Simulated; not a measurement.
Computed with an electronic-structure code on PBE0-D4/def2-TZVP structures; ΔE is electronic, products minus reactants. CCSD(T)/CBS adds triple-zeta CCSD(T) − MP2 to the extrapolated MP2 energy (def2 sets, frozen cores). This one scheme is used for every species. DFT in def2-TZVPP. B3LYP here is the variant with VWN-RPA as its local correlation; programs differ in this. HSE06 is defined as in plane-wave codes. Each species was taken in one conformer, which may not be the lowest.

`CCO[SiH3]` + `BO` → `BOCO[SiH3]` + CH₄  (substitution at a C–C bond)

```json
{"level": "LDA (SPW92)", "ΔE (kJ/mol)": "10.6", "difference from CCSD(T)/CBS": "-5.6"}
{"level": "BLYP-D4", "ΔE (kJ/mol)": "7.5", "difference from CCSD(T)/CBS": "-8.7"}
{"level": "B3LYP-D4", "ΔE (kJ/mol)": "9.3", "difference from CCSD(T)/CBS": "-6.9"}
{"level": "BHLYP-D4", "ΔE (kJ/mol)": "9.8", "difference from CCSD(T)/CBS": "-6.4"}
{"level": "B2PLYP", "ΔE (kJ/mol)": "12.8", "difference from CCSD(T)/CBS": "-3.4"}
{"level": "HSE06", "ΔE (kJ/mol)": "15.6", "difference from CCSD(T)/CBS": "-0.6"}
{"level": "CCSD(T)/def2-SVP", "ΔE (kJ/mol)": "10.5", "difference from CCSD(T)/CBS": "-5.7"}
{"level": "SCS-MP2/def2-TZVPP", "ΔE (kJ/mol)": "15.3", "difference from CCSD(T)/CBS": "-0.9"}
{"level": "HF/CBS(def2)", "ΔE (kJ/mol)": "10.6", "difference from CCSD(T)/CBS": "-5.6"}
{"level": "CCSD/CBS(def2)", "ΔE (kJ/mol)": "17.2", "difference from CCSD(T)/CBS": "1.0"}
{"level": "CCSD(T)/CBS", "ΔE (kJ/mol)": "16.2", "difference from CCSD(T)/CBS": "0"}
```

Largest T1 diagnostic among the species: 0.014.

At CCSD(T), def2-SVP lies −5.7 kJ/mol from the extrapolated value and def2-TZVPP −2.5 kJ/mol. Leaving LDA and LC-ωPBE aside and taking each functional with its dispersion term where it has one, the values, not all of them listed here, spread over 8.8 kJ/mol, from BLYP-D4 to PBE-QIDH. LDA lies −3.1 kJ/mol from PBE without D4. In def2-TZVPP, CCSD(T) changes the Hartree–Fock value by +3.2 kJ/mol (the triples alone add −1.0 kJ/mol) and MP2 changes it by +6.5 kJ/mol.

CCSD(T)/CBS has its own doubt, a few kJ/mol and more with outer-core shells, so smaller differences from it don't rank the levels.

Wall times of runs on species here (5 to 12 atoms): BLYP-D4/def2-TZVPP single point (4 runs), 0.25 to 2.5 s each on 2 to 4 threads; BHLYP-D4/def2-TZVPP single point (4 runs), 0.25 to 3.7 s each on 2 to 4 threads; CCSD(T)/def2-SVP single point (4 runs), 0.2 to 7 s each on 2 to 4 threads; LC-wPBE/def2-TZVPP single point (2 runs), 2.3 to 3.1 s each on 4 threads; PBE0-D4/def2-TZVP relaxation (4 runs), 0.85 to 36 s each on 2 to 4 threads; PBE0-D4/def2-TZVP vibrational analysis (4 runs), 1.7 s to 3.2 min each on 2 to 4 threads. They ran on Arm Neoverse V1 or Arm Neoverse V2 (where recorded). Some hosts were shared, so the times are rough. The program was a development build.
